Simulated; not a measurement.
Reading a saddle point

A first-order saddle point of Si4H12O4, singlet, PBE0-D4/def2-TZVP, with one imaginary mode of 919i cm⁻¹:

| atom | x (Å) | y (Å) | z (Å) |
| --- | --- | --- | --- |
| Si1 | -0.9023 | 0.2345 | 0.4314 |
| O2 | 0.0035 | 0.3957 | -1.2304 |
| Si3 | 1.0837 | -0.6521 | -1.9221 |
| O4 | -0.1473 | 1.5596 | 1.0252 |
| Si5 | 1.0590 | 2.5565 | 0.5245 |
| O6 | -0.2052 | -1.2435 | 0.6244 |
| Si7 | -0.3034 | -2.5147 | 1.6588 |
| H8 | -1.9934 | 0.1243 | 1.4421 |
| H9 | -1.2035 | 0.6566 | -1.5234 |
| O10 | -2.1436 | 0.5458 | -0.8878 |
| H11 | 0.4549 | -1.9655 | -2.2139 |
| H12 | 1.5187 | -0.0355 | -3.2024 |
| H13 | 2.2574 | -0.8339 | -1.0368 |
| H14 | 2.2809 | 1.8002 | 0.1487 |
| H15 | 0.6162 | 3.3768 | -0.6336 |
| H16 | 1.3768 | 3.4580 | 1.6595 |
| H17 | -0.5248 | -3.7497 | 0.8653 |
| H18 | -1.4216 | -2.3351 | 2.6202 |
| H19 | 0.9760 | -2.6298 | 2.4025 |
| H20 | -2.7820 | 1.2515 | -0.7524 |

Program: an electronic-structure code. Basis: def2-TZVPP and def2-QZVPP. Cores are frozen in the correlated methods. Extrapolation: Hartree–Fock as exp(−7.88 √X), correlation as X^−2.97.

**Question.** Which contacts change along the imaginary mode, and what lies on either side? (Judge from chemistry; the calculation decides.)

**Answer.** Computed: The step is Si₄H₁₀O₃ ([SiH3][O][SiH]([O][SiH3])[O][SiH3]) + H₂O → Si₃H₈O₃ ([OH][SiH]([O][SiH3])[O][SiH3]) + SiH₄O ([OH][SiH3]), with the molecules in contact on both sides. Shortening one way: Si1–O10, O2–H9; lengthening the same way: Si1–O2, H9–O10.
| pair | one side (Å) | saddle (Å) | other side (Å) |
| --- | --- | --- | --- |
| Si1–O10 | 3.19 | 1.84 | 1.65 |
| O2–H9 | 2.08 | 1.27 | 0.97 |
| Si1–O2 | 1.64 | 1.90 | 3.41 |
| H9–O10 | 0.96 | 1.14 | 1.87 |

**Question.** Which side is lower, and how far does the saddle lie above each? (Judge from chemistry; the value comes from the calculation.)

**Answer.** The calculation gives: The side with Si1–O2, H9–O10 short is lower by 0.149 eV; the saddle lies 1.480 eV above it and 1.331 eV above the other (CCSD(T) at an estimated basis limit (MP2 extrapolated from triple and quadruple zeta, plus CCSD(T) − MP2 in triple zeta); electronic energies).

No T1 diagnostic of these runs exceeds 0.013.

Labels in which every atom is bracketed show which atoms are joined, not bond orders.

For scale, one of the runs: CCSD(T)/def2-TZVPP, 460 basis functions, launched by `dft run in.yaml --threads 4 --pin off --events-out ev --progress --plain --max-ram 63488MiB --backend cuda --devices 0, --max-vram 37GiB`. Time: 46 s of wall clock on 4 CPU threads of an AMD EPYC 7R13 and a share of one NVIDIA H100; the host was shared. Peak host memory: 1.3 GiB.
